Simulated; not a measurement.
`[CH3][W](=[O])(=[O])[Cl]` + `C=CC(F)Cl` → `[O]=[W](=[O])([F])[Cl]` + `C=CC(C)Cl` at 298.15 K and 1 bar (formal exchange of groups at a W–C bond).

Isolated molecules relaxed with PBE0-D4/def2-TZVP; ΔE leaves out vibrations. CBS: MP2 limit from def2 TZ/QZ plus the TZ coupled-cluster correction, frozen cores. def2 core potentials past Kr. For W outer-core shells are correlated without core-valence functions, which leaves a few kJ/mol of doubt a bond. Each species was taken in one conformer, which may not be the lowest.

```tsv
species	CCSD(T)/CBS energy (Eh)	H − E (kJ/mol)	S (J/(mol·K))
`[CH3][W](=[O])(=[O])[Cl]`	-717.09811	134.6	359.3
`C=CC(F)Cl`	-676.10309	184.8	313.2
`[O]=[W](=[O])([F])[Cl]`	-777.07652	44.4	339.1
`C=CC(C)Cl`	-616.18658	280.3	325.1
```

H − E and S are ideal-gas, rigid-rotor, harmonic terms from PBE0-D4/def2-TZVP, for one conformer and one mirror image of each species. 1 Eh = 2625.50 kJ/mol, R = 8.31446 J/(mol·K).

Q: By hand: ΔE, ΔH, ΔS and ΔG.

A: ΔE = (-777.07652) + (-616.18658) − (-717.09811) − (-676.10309) = -0.06190 Eh = -162.5 kJ/mol. Δ(H − E) = 44.4 + 280.3 − 134.6 − 184.8 = 5.3, so ΔH = -157.2 kJ/mol. ΔS = 339.1 + 325.1 − 359.3 − 313.2 = -8.3 J/(mol·K). ΔG = -157.2 − 298.15 × (-8.3)/1000 = -154.7 kJ/mol.

Q: By hand: the equilibrium constant, and the temperature at which ΔG would vanish if ΔH and ΔS stayed fixed.

A: log₁₀ K = −ΔG/(RT ln 10) = 27.1. ΔG = 0 at ΔH/ΔS = 18940 K, far beyond where these terms or the molecules hold.

The number of gas molecules stays the same, so ΔS is small and ΔH decides. A doubt of 5 kJ/mol in ΔE shifts log₁₀ K by 0.9 here. Other conformers and mirror images would add mixing entropy, several J/(mol·K) or more a flexible species. These are equilibria of isolated gas molecules and say nothing of rates. Largest T1 diagnostic: 0.023 (customary marks: 0.02 for closed shells, 0.045 for open ones).

Wall-clock times of runs on species here (5 to 12 atoms): PBE0-D4/def2-TZVP relaxation (4 runs), 14 to 75 s each; PBE0-D4/def2-TZVP vibrational analysis (4 runs), 33 s to 3.2 min each. They ran on 2 to 4 threads of various AMD EPYC and Arm Neoverse processors. The hosts were shared, and the program was a development build.
